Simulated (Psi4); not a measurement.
The Psi4 input:
```
memory 2 GB

molecule mol {
0 2
  N     1.072844   -0.472334   -0.037573
  Si   -0.466234    0.176594    0.025059
  H     1.908143    0.009852   -0.325644
  H    -0.919697   -0.037797    1.412548
  H    -1.295333   -0.714284   -0.808995
  H    -0.675749    1.576251   -0.365727
}

set basis cc-pvtz
set reference uhf

energy('mp2.5')
print_variables()
```

**Question.** What does this run give for the total energy, number of basis functions, nuclear repulsion energy?

**Answer.** 
| Item | Result |
|---|---|
| total energy | -346.0959 Eh |
| number of basis functions | 120 |
| nuclear repulsion energy | 58.3575 Eh |

These values belong to the state on which the SCF converged, which isn't shown to be the lowest.

**Question.** Roughly what does it cost on one core?

**Answer.** roughly 29 core-seconds.
